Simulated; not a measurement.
Program: an electronic-structure code. Geometries: PBE0-D4/def2-TZVP. ΔE: electronic, gas phase. CBS: MP2 limit from def2 TZ/QZ plus the TZ coupled-cluster correction, frozen cores. This one scheme is used for every species. DFT in def2-TZVPP. One conformer a species, not always the lowest.

Consider the hydrogenolysis of the Al–O bond: `C=C[O][AlH][OH]` + H₂ → `C=C[O][AlH2]` + H₂O.

```
          species  B2PLYP energy (Eh)
`C=C[O][AlH][OH]`          -472.00290
               H₂            -1.16991
   `C=C[O][AlH2]`          -396.71236
              H₂O           -76.41329
```

(1) Work out ΔE.

Largest T1 diagnostic among the species: 0.013.

## Answers

(1) ΔE = (-396.71236) + (-76.41329) − (-472.00290) − (-1.16991) = 0.04716 Eh = +1.28 eV. CCSD(T)/CBS gives +1.26 eV.

The D4 term adds +0.04 eV with B3LYP and +0.02 eV with PBE0; it sums over pairs of atoms, weighted by their polarisabilities, and B3LYP, whose exchange is more repulsive, gets the larger term. In def2-TZVPP, CCSD(T) changes the Hartree–Fock value by +0.11 eV (the triples alone add +0.03 eV) and MP2 changes it by +0.19 eV.

B3LYP here is the variant with VWN-RPA as its local correlation; programs differ in this.

Wall-clock times of runs on species here (2 to 10 atoms): PBE0-D4/def2-TZVP vibrational analysis (3 runs), 0.15 s to 2.1 min each on 2 threads; CCSD(T)/def2-TZVPP single point (4 runs), 0.1 s to 1.8 min each on 2 to 4 threads. The processor was Arm Neoverse V1 (where recorded). Some hosts were shared, so the times are rough. The program was a development build.
